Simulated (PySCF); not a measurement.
# How methods differ on the excitation energy of Ra

Ra [Rn] 7s2 (1S) → Ra [Rn] 7s1 7p1 (3P), as a difference of total energies. Computed with PySCF 2.14 in ANO-RCC-VTZP (9s8p5d3f2g, 97 functions), with the spin-free X2C one-electron Hamiltonian (Gaussian nucleus). The calculations carry no spin-orbit coupling.

| method | excitation energy (eV) |
| --- | --- |
| UHF | 1.103 |
| PBEsol | 1.844 |
| CAM-B3LYP | 1.937 |
| MN15 | 2.632 |

The basis was made for the ground configuration and has no added diffuse functions, so the excitation energy can come out too high.

Task: Which method comes closest to the reference value, and which is furthest?

Result: The reference is 1.908 eV (measured; NIST levels, between the centres of gravity of the two terms). Closest: CAM-B3LYP (error 0.029 eV); furthest: UHF (error -0.805 eV).
